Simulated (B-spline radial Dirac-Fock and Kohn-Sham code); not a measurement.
Ionisation of each subshell: Fr⁵⁶⁺

System: the Fr⁵⁶⁺ ion, [Ar] 3d10 4s2 4p1; nuclear rms radius 5.6951 fm (A = 223).

Model: relaxed Dirac-Fock hole states (ΔSCF) with Breit and QED corrections and a finite nucleus. Program: a radial finite-basis atomic code. The model has no electron correlation. Energies are counted from the vacuum level.

All terms are in eV, carry their sign (relaxation lowers the binding energy) and add up to the binding energy; ⟨r⟩ is the mean radius of the orbital in the initial state.

```
subshell  −ε (Koopmans)  relaxation    Gaunt  retardation      QED  binding energy  ⟨r⟩ (bohr)
      1s       105104.0      -58.19  -436.33        41.16  -210.24        104440.4       0.015
      2s        21995.4      -21.50   -52.83         4.10   -33.74         21891.5       0.061
   2p1/2        21272.4      -26.26   -88.52         8.77    -1.85               ?       0.050
   2p3/2        18346.9      -21.84   -58.10        13.26    -4.18         18276.0       0.060
      3s         7750.5       -3.88   -11.80         1.03    -8.26          7727.6       0.157
   3p1/2         7430.3       -4.73   -19.18         1.73    -0.72          7407.4       0.148
   3p3/2         6729.7       -3.69   -12.53         2.97    -1.19          6715.3       0.163
   3d3/2         6239.0       -5.27    -9.25         0.98     0.54          6226.0       0.141
   3d5/2         6092.3       -4.79    -6.79         1.06     0.17          6082.0       0.146
      4s         3766.8       -0.38    -4.16         0.46    -2.79          3760.0       0.312
      4p         3483.3       -0.36    -5.03         1.00    -0.36          3478.5       0.328
```

Question: Which binding energy belongs in the row of 2p1/2?

Answer: 21164.5 eV, the sum of the terms in that row (to rounding).

For the deepest level, K (1s), the Breit terms make up -0.378 % of the binding energy, QED -0.201 % and orbital relaxation -0.056 %.

Spin-orbit splittings: 2p 2888.5 eV, 3p 692.2 eV, 3d 144.0 eV.

Going to the tabulated ground configuration of the next ion removes an electron from N2,3 (4p), computed at 3478.5 eV. NIST lists 3635 ± 5 eV as the ionisation energy of this species (theoretical), +156.45 eV from the computed value. Where a p, d or f shell is open in either ion the computed value averages over both j values and all terms, while the table refers to the lowest levels; that difference holds spin-orbit splitting (largest in heavy or highly charged ions), term energies where several electrons share open shells, and correlation, and it can reach 10 % or more.
